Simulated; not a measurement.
Reactions of C2H7FOSi, SMILES `C[SiH2]OCF`.

Gas-phase electronic energies from the program, PBE0-D4/def2-TZVP geometries. CCSD(T)/CBS adds triple-zeta CCSD(T) − MP2 to the extrapolated MP2 energy (def2 sets, frozen cores). This one scheme is used for every species. Functionals use def2-TZVPP. def2 core potentials past Kr. For Br, Se, Te outer-core shells are correlated without core-valence functions, which leaves a few kJ/mol of doubt a bond. Scalar relativity is left out up to krypton. One conformer a species, not always the lowest.

```json
{"reaction": "`C[SiH2]OCF` + HCl → `FCO[SiH2]Cl` + CH₄", "ωB97X-V (eV)": "-1.10", "MP2/CBS(def2) (eV)": "-1.16", "HF/CBS(def2) (eV)": "-1.20", "CCSD(T)/CBS(def2) (eV)": "-1.10"}
{"reaction": "`C[SiH2]OCF` + H₂Se → `FCO[SiH2][SeH]` + CH₄", "ωB97X-V (eV)": "-0.70", "MP2/CBS(def2) (eV)": "-0.81", "HF/CBS(def2) (eV)": "-0.68", "CCSD(T)/CBS(def2) (eV)": "-0.75"}
{"reaction": "`C[SiH2]OCF` + NH₃ → `C[SiH2]OCN` + H–F", "ωB97X-V (eV)": "0.23", "MP2/CBS(def2) (eV)": "0.06", "HF/CBS(def2) (eV)": "0.30", "CCSD(T)/CBS(def2) (eV)": "0.12"}
{"reaction": "`C[SiH2]OCF` + HBr → `FCO[SiH2]Br` + CH₄", "ωB97X-V (eV)": "-1.04", "MP2/CBS(def2) (eV)": "-1.15", "HF/CBS(def2) (eV)": "-1.13", "CCSD(T)/CBS(def2) (eV)": "-1.08"}
{"reaction": "`C[SiH2]OCF` + `OBO` → `OBOCF` + `C[SiH2]O`", "ωB97X-V (eV)": "0.09", "MP2/CBS(def2) (eV)": "0.08", "HF/CBS(def2) (eV)": "0.05", "CCSD(T)/CBS(def2) (eV)": "0.08"}
{"reaction": "`C[SiH2]OCF` → `[CH]F` + `C[SiH2]O`", "ωB97X-V (eV)": "3.79", "MP2/CBS(def2) (eV)": "3.91", "HF/CBS(def2) (eV)": "3.31", "CCSD(T)/CBS(def2) (eV)": "3.66"}
{"reaction": "`C[SiH2]OCF` + `CS[SiH2]O` → `CO[SiH2]SC` + `FCO[SiH3]`", "ωB97X-V (eV)": "1.03", "MP2/CBS(def2) (eV)": "1.16", "HF/CBS(def2) (eV)": "0.93", "CCSD(T)/CBS(def2) (eV)": "1.10"}
{"reaction": "`C[SiH2]OCF` + H₂ → `CO[SiH2]C` + H–F", "ωB97X-V (eV)": "-0.55", "MP2/CBS(def2) (eV)": "-0.74", "HF/CBS(def2) (eV)": "-0.65", "CCSD(T)/CBS(def2) (eV)": "-0.70"}
{"reaction": "`C[SiH2]OCF` → `CC[SiH](O)F`", "ωB97X-V (eV)": "-2.42", "MP2/CBS(def2) (eV)": "-2.74", "HF/CBS(def2) (eV)": "-2.46", "CCSD(T)/CBS(def2) (eV)": "-2.61"}
{"reaction": "`C[SiH2]OCF` + `OB(O)[TeH]` → `C[Te]B(O)O` + `FCO[SiH3]`", "ωB97X-V (eV)": "0.43", "MP2/CBS(def2) (eV)": "0.34", "HF/CBS(def2) (eV)": "0.40", "CCSD(T)/CBS(def2) (eV)": "0.37"}
```

Largest T1 diagnostic: 0.018, for `[CH]F`.

Wall-clock times of runs on species here (2 to 14 atoms): PBE0-D4/def2-TZVPP single point (23 runs), 0.05 to 12 s each on 2 to 4 threads, plus one NVIDIA H100 GPU for one of the runs; wB97X-V/def2-TZVPP single point (23 runs), 0.15 to 16 s each on 2 to 4 threads, plus one NVIDIA H100 GPU for one of the runs; CCSD(T)/def2-TZVPP single point (23 runs), 0.1 s to 4.8 min each on 2 to 4 threads, plus one NVIDIA H100 GPU for one of the runs; PBE0-D4/def2-TZVP vibrational analysis (20 runs), 0.15 s to 3.2 min each on 2 to 4 threads, plus one NVIDIA H100 GPU for one of the runs. They ran on various AMD EPYC, Arm Neoverse and Intel Xeon processors (where recorded). Some hosts and some GPUs were shared with other jobs. The program was a development build.
